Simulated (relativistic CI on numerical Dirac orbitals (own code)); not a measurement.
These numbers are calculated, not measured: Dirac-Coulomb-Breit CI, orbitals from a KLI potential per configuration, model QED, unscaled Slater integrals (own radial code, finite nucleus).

The strongest absorption lines from the ground level of an ion, among the configurations computed and to levels below about 143 eV (vacuum wavelength in nm, gf): 9.3433 (5.9), 9.7232 (2.1), 10.240 (1.7), 10.345 (2.7), 13.067 (3.6), 13.083 (1.9), 15.735 (9.9), 16.813 (3.8).

Problem. Which ion is it?
A. Mc XV
B. Ts XVII
C. Rg XI
D. Nh XIII

Solution. A. Mc XV has 101 electrons and the ground level 5f14 6s2 6p6 6d 2D_3/2; the strongest line goes to 5f14 6s2 6p6 6f 2F°_5/2. The pattern of lines fixes the number of electrons, and along that sequence the line energies rise steadily with the charge (about as its square where n changes within one kind of shell, about linearly where n is kept but much faster in heavy ions where fine structure, which grows about as Z⁴, sets the gap, and irregularly where shells cross), which fixes Z. Configurations outside the model, such as inner-shell arrays, can give stronger lines. At this charge energies of transitions that change n are usually good to better than 1 %, and those within a shell (Δn = 0) to a few per cent. Levels and lines within the n = 5 or 6 shells can be off by up to 10 % or somewhat more, and those that change n by about 2 %, since core polarisation is missing.

LS names give the leading component of a level, which can be under half, so a name can repeat, a term be missing and a line seem to break the LS rules.

Cost: the run behind this took 2.1 s of wall time on one thread of Intel Xeon Platinum 8375C (Ice Lake). The host was shared with other jobs, which can slow a run.
